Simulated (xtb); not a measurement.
CCl2F, charge +1, singlet, from a rough starting geometry (a state made from the parent by changing its charge); xtb with GFN2-xTB.

xtb was given this input:
```
$ xtb mol.xyz --gfn 2 --chrg 1 --opt vtight --json

# file mol.xyz
4

F     -0.03228714     1.35066758    -0.02850915
C      0.02901529     0.02206629    -0.06201794
Cl     1.41425476    -0.64207199     0.01851012
Cl    -1.39667644    -0.73598425    -0.04713758
```

Question: Predict the main parts of the log of this xtb run.

Answer: 
```
   ID    Z sym.   atoms
    1    9 F      1
    2    6 C      2
    3   17 Cl     3, 4

           -------------------------------------------------
          |                Calculation Setup                |
           -------------------------------------------------

           -------------------------------------------------
          |                 G F N 2 - x T B                 |
           -------------------------------------------------

          ...................................................
          :                      SETUP                      :
          :.................................................:
          :  # basis functions                  28          :
          :  # atomic orbitals                  26          :
          :  # shells                           10          :
          :  # electrons                        24          :
          :  max. iterations                   250          :
          :  Hamiltonian                  GFN2-xTB          :
          :  restarted?                      false          :
          :  GBSA solvation                  false          :
          :  PC potential                    false          :
          :  electronic temp.          300.0000000     K    :
          :  accuracy                    1.0000000          :
          :  -> integral cutoff          0.2500000E+02      :
          :  -> integral neglect         0.1000000E-07      :
          :  -> SCF convergence          0.1000000E-05 Eh   :
          :  -> wf. convergence          0.1000000E-03 e    :
          :  Broyden damping             0.4000000          :
          :  net charge                          1          :
          :  unpaired electrons                  0          :
          ...................................................

 iter      E             dE          RMSdq      gap      omega  full diag
   1    -15.4391534 -0.154392E+02  0.503E+00    3.02       0.0  T
   2    -15.4546993 -0.155458E-01  0.241E+00    3.17       1.0  T
   3    -15.4551936 -0.494318E-03  0.114E+00    3.17       1.0  T
   4    -15.4554241 -0.230577E-03  0.433E-01    3.20       1.0  T
   5    -15.4556189 -0.194705E-03  0.258E-01    3.15       1.0  T
   6    -15.4556537 -0.348802E-04  0.200E-01    3.18       1.0  T
   7    -15.4556994 -0.456341E-04  0.575E-02    3.18       1.0  T
   8    -15.4557015 -0.214048E-05  0.356E-02    3.18       1.4  T
   9    -15.4557032 -0.167030E-05  0.200E-02    3.18       2.5  T
  10    -15.4557044 -0.125357E-05  0.577E-03    3.18       8.7  T
  11    -15.4557045 -0.414201E-07  0.294E-03    3.18      17.0  T
  12    -15.4557045 -0.121827E-07  0.117E-03    3.18      42.8  T
  13    -15.4557045 -0.129762E-08  0.203E-04    3.18     246.1  T
  14    -15.4557045 -0.745555E-10  0.349E-05    3.18    1431.6  T

   *** convergence criteria satisfied after 14 iterations ***

         :::::::::::::::::::::::::::::::::::::::::::::::::::::
         ::                     SUMMARY                     ::
         :::::::::::::::::::::::::::::::::::::::::::::::::::::
         :: total energy             -15.406375670379 Eh    ::
         :: gradient norm              0.089454176492 Eh/a0 ::
         :: HOMO-LUMO gap              3.183748528571 eV    ::
         ::.................................................::
         :: SCC energy               -15.455704398333 Eh    ::
         :: -> isotropic ES            0.155113879470 Eh    ::
         :: -> anisotropic ES          0.000268357997 Eh    ::
         :: -> anisotropic XC         -0.006182672876 Eh    ::
         :: -> dispersion             -0.002184354836 Eh    ::
         :: repulsion energy           0.049328727954 Eh    ::
         :: add. restraining           0.000000000000 Eh    ::
         :: total charge               1.000000000000 e     ::
         :::::::::::::::::::::::::::::::::::::::::::::::::::::

      -----------------------------------------------------------
     |                   =====================                   |
     |                        A N C O P T                        |
     |                   =====================                   |
     |               Approximate Normal Coordinate               |
     |                Rational Function Optimizer                |
      -----------------------------------------------------------
      -----------------------------------------------------------
     |                   =====================                   |
     |                        A N C O P T                        |
     |                   =====================                   |
     |               Approximate Normal Coordinate               |
     |                Rational Function Optimizer                |
      -----------------------------------------------------------

          ...................................................
          :                      SETUP                      :
          :.................................................:
          :   optimization level         verytight          :
          :   max. optcycles                   200          :
          :   ANC micro-cycles                  20          :
          :   degrees of freedom                 6          :
          :.................................................:
          :   RF solver                   davidson          :
          :   write xtbopt.log                true          :
          :   linear?                        false          :
          :   energy convergence         0.1000000E-06 Eh   :
          :   grad. convergence          0.2000000E-03 Eh/α :
          :   maxmium RF displ.          1.0000000          :
          :   Hlow (freq-cutoff)         0.1000000E-01      :
          :   Hmax (freq-cutoff)         5.0000000          :
          :   S6 in model hess.         20.0000000          :
          ...................................................

generating ANC from exact Hessian ...
[...]
 * total energy  :   -15.4063757 Eh     change       -0.1351808E-11 Eh
 * total energy  :   -15.3982881 Eh     change        0.8087575E-02 Eh
 * total energy  :   -15.4125354 Eh     change       -0.1424735E-01 Eh
 * total energy  :   -15.4127890 Eh     change       -0.2536028E-03 Eh
 * total energy  :   -15.4128584 Eh     change       -0.6936723E-04 Eh
 * total energy  :   -15.4129073 Eh     change       -0.4890325E-04 Eh
 * total energy  :   -15.4129132 Eh     change       -0.5915981E-05 Eh
 * total energy  :   -15.4129139 Eh     change       -0.6345453E-06 Eh
 * total energy  :   -15.4129139 Eh     change       -0.4404511E-07 Eh
   *** GEOMETRY OPTIMIZATION CONVERGED AFTER 9 ITERATIONS ***
[...]
          :  Broyden damping             0.4000000          :
          :  net charge                          1          :
          :  unpaired electrons                  0          :
          ...................................................

 iter      E             dE          RMSdq      gap      omega  full diag
   1    -15.4517143 -0.154517E+02  0.316E-04    3.00       0.0  T
   2    -15.4517143 -0.641354E-10  0.269E-04    3.00     186.0  T
   3    -15.4517143 -0.539018E-10  0.230E-04    3.00     217.0  T

   *** convergence criteria satisfied after 3 iterations ***

         :::::::::::::::::::::::::::::::::::::::::::::::::::::
         ::                     SUMMARY                     ::
         :::::::::::::::::::::::::::::::::::::::::::::::::::::
         :: total energy             -15.412913913719 Eh    ::
         :: gradient norm              0.000057109512 Eh/a0 ::
         :: HOMO-LUMO gap              3.000741198146 eV    ::
         ::.................................................::
         :: SCC energy               -15.451714215557 Eh    ::
         :: -> isotropic ES            0.152781397379 Eh    ::
         :: -> anisotropic ES         -0.002919088746 Eh    ::
         :: -> anisotropic XC         -0.008145748968 Eh    ::
         :: -> dispersion             -0.002170819339 Eh    ::
         :: repulsion energy           0.038800301838 Eh    ::
         :: add. restraining           0.000000000000 Eh    ::
         :: total charge               1.000000000000 e     ::
         :::::::::::::::::::::::::::::::::::::::::::::::::::::

           -------------------------------------------------
          |                Property Printout                |
           -------------------------------------------------

    * Orbital Energies and Occupations

         #    Occupation            Energy/Eh            Energy/eV
      -------------------------------------------------------------
         1        2.0000           -1.3264260             -36.0939
         2        2.0000           -1.3246281             -36.0450
         3        2.0000           -1.1453552             -31.1667
         4        2.0000           -0.9259258             -25.1957
         5        2.0000           -0.8671499             -23.5963
         6        2.0000           -0.8653718             -23.5480
         7        2.0000           -0.8651156             -23.5410
         8        2.0000           -0.7805707             -21.2404
         9        2.0000           -0.7700418             -20.9539
        10        2.0000           -0.7300961             -19.8669
        11        2.0000           -0.7275837             -19.7986
        12        2.0000           -0.7183951             -19.5485 (HOMO)
        13                         -0.6081199             -16.5478 (LUMO)
        14                         -0.4493402             -12.2272
        15                         -0.3676902             -10.0054
        16                         -0.2989862              -8.1358
        17                         -0.2793326              -7.6010
        18                         -0.2769189              -7.5353
        19                         -0.2760509              -7.5117
        20                         -0.2758602              -7.5065
        21                         -0.2756326              -7.5003
        22                         -0.2754568              -7.4956
        23                         -0.2446092              -6.6562
       ...                                ...                  ...
        26                          0.0601142               1.6358
      -------------------------------------------------------------
                  HL-Gap            0.1102752 Eh            3.0007 eV
             Fermi-level           -0.6632575 Eh          -18.0482 eV

     #   Z          covCN         q      C6AA      α(0)
     1   9 F        0.878     0.015     9.234     3.590
     2   6 C        2.571     0.348    21.129     7.515
     3  17 Cl       1.065     0.319    90.170    14.528
     4  17 Cl       1.065     0.319    90.172    14.528

 Mol. C6AA /au·bohr⁶  :        703.948841
 Mol. C8AA /au·bohr⁸  :      25457.042638
 Mol. α(0) /au        :         40.160269

Wiberg/Mayer (AO) data.
largest (>0.10) Wiberg bond orders for each atom

 ---------------------------------------------------------------------------
     #   Z sym  total        # sym  WBO       # sym  WBO       # sym  WBO
 ---------------------------------------------------------------------------
     1   9 F    1.414 --     2 C    1.162     3 Cl   0.126     4 Cl   0.126
     2   6 C    3.917 --     3 Cl   1.378     4 Cl   1.378     1 F    1.162
     3  17 Cl   1.722 --     2 C    1.378     4 Cl   0.218     1 F    0.126
     4  17 Cl   1.722 --     2 C    1.378     3 Cl   0.218     1 F    0.126
 ---------------------------------------------------------------------------

Topologies differ in total number of bonds
Writing topology from bond orders to xtbtopo.mol

molecular dipole:
                 x           y           z       tot (Debye)
 q only:        0.028      -0.769      -0.050
   full:        0.038      -1.114      -0.047       2.837
molecular quadrupole (traceless):
                xx          xy          yy          xz          yz          zz
 q only:        4.255       0.146      -1.236       0.168       0.056      -3.018
  q+dip:        7.590       0.299      -3.473       0.271       0.097      -4.117
   full:        7.550       0.313      -4.020       0.256       0.105      -3.529

optimized geometry written to: xtbopt.xyz

           -------------------------------------------------
          | TOTAL ENERGY              -15.412913913719 Eh   |
          | GRADIENT NORM               0.000057109512 Eh/α |
          | HOMO-LUMO GAP               3.000741198146 eV   |
           -------------------------------------------------

normal termination of xtb
```
